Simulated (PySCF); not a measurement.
Au(NCMe)(OMe), `CC#[N]->[Au][O]C` (singlet state). Method used: PySCF 2.14.0, PBE0-D3(BJ)/def2-SVP geometry optimisation, gas phase, def2 core potentials past Kr.

```
atom  x, y, z in Å
Au1    0.0701   -0.3865   -0.9161
N2     0.0557   -0.4803    1.0428
C3     0.0448   -0.5203    2.1961
C4     0.0262   -0.5726    3.6418
H5    -0.0056   -1.6197    3.9764
H6    -0.8622   -0.0499    4.0253
H7     0.9284   -0.0934    4.0491
O8     0.0954   -0.4120   -2.8596
C9    -0.0316    0.7574   -3.5929
H10   -0.9851    1.3006   -3.4186
H11   -0.0073    0.5046   -4.6712
H12    0.7867    1.4895   -3.4223
```

Question: Which two atoms are farthest apart?

Answer: H5···H11, 8.90 Å; the next longest distance is 8.79 Å.

Question: Work out the bond lengths Au1–N2, N2–C3, C3–C4, C4–H5, C4–H6, C4–H7, O8–C9 in Å.

Answer: For Au1–N2 the difference vector is (-0.0144, -0.0938, 1.9589) Å, of length 1.9612 Å. Au1–N2 1.961; N2–C3 1.154; C3–C4 1.447; C4–H5 1.100; C4–H6 1.100; C4–H7 1.100; O8–C9 1.386 Å.

Question: How far are the heavy atoms from their best plane (unweighted least squares)?

Answer: 0.002 Å rms; none is more than 0.003 Å off.

Question: What is the repulsion energy of the bare nuclei, Σ ZA·ZB/RAB?

Answer: 732.66 Eh over 66 pairs, with full nuclear charges and distances in bohr; the largest single term is 172.05 Eh (Au1 with O8).

Question: What are the angles N2–Au1–O8, Au1–N2–C3, H6–C4–H7, H5–C4–H6, H10–C9–H11?

Answer: From the scalar product of the two bond vectors; for N2–Au1–O8 it is -3.8051 Å² over 1.9612 × 1.9438 Å², cos θ = -0.998126. N2–Au1–O8 176.5°; Au1–N2–C3 179.2°; H6–C4–H7 109.1°; H5–C4–H6 108.8°; H10–C9–H11 106.4°.

Question: How far apart are these pairs, which share no bond: Au1···H7, Au1···C9, H6···H11, O8···H12?

Answer: Au1···H7 5.047 Å (4 bonds apart); Au1···C9 2.913 Å (2 bonds apart); H6···H11 8.756 Å (7 bonds apart); O8···H12 2.100 Å (2 bonds apart).

Question: Give the dihedral angles Au1–O8–C9–H10, Au1–O8–C9–H12, Au1–O8–C9–H11.

Answer: Au1–O8–C9–H10 -60° (synclinal); Au1–O8–C9–H12 62° (synclinal); Au1–O8–C9–H11 -179° (antiperiplanar). Dihedral signs follow IUPAC: positive where, seen along the central bond, the front bond turns clockwise onto the rear one.

Not checked by PBE0-D3(BJ)/def2-SVP frequencies.

Timing: a run of the PBE0-D3(BJ)/def2-SVP geometry optimisation behind this (12 atoms in its input) took 56 s (wall time) on one thread of Arm Neoverse V2, with a peak memory of 0.56 GiB. The host was shared with other jobs, which can slow a run.
